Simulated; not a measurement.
Isolated molecules relaxed with PBE0-D4/def2-TZVP; ΔE leaves out vibrations. CCSD(T)/CBS adds triple-zeta CCSD(T) − MP2 to the extrapolated MP2 energy (def2 sets, frozen cores). DFT in def2-TZVPP. Elements past krypton have def2 core potentials. For Au outer-core shells are correlated without core-valence functions, which leaves a few kJ/mol of doubt a bond. One conformer a species, not always the lowest.

`COB(N)OC` + `[SH][Au]` → `COB(N)S` + `C[O][Au]`  (redistribution)

| species | BHLYP energy (Eh) |
| --- | --- |
| `COB(N)OC` | -311.16944 |
| `[SH][Au]` | -534.41095 |
| `COB(N)S` | -594.83633 |
| `C[O][Au]` | -250.65755 |

Q: Work out ΔE.

A: ΔE = (-594.83633) + (-250.65755) − (-311.16944) − (-534.41095) = 0.08651 Eh = +227.1 kJ/mol. CCSD(T)/CBS gives +214.6 kJ/mol.

Largest T1 diagnostic among the species: 0.033, so the coupled-cluster value is less sure than usual.

In def2-TZVPP, CCSD(T) changes the Hartree–Fock value by −32.0 kJ/mol (the triples alone add −7.5 kJ/mol) and MP2 changes it by −22.4 kJ/mol. From PBE to PBE0 (25 % exact exchange), in def2-TZVPP and without D4, ΔE moves by +20.7 kJ/mol.

Wall times of runs on species here (3 to 14 atoms): PBE0-D4/def2-TZVPP single point (4 runs), 1.2 to 2.9 s each; CCSD(T)/def2-TZVPP single point (4 runs), 9 s to 4.2 min each. They ran on 2 to 8 threads of Arm Neoverse V1 (where recorded). Some hosts were shared, and the program was a development build.
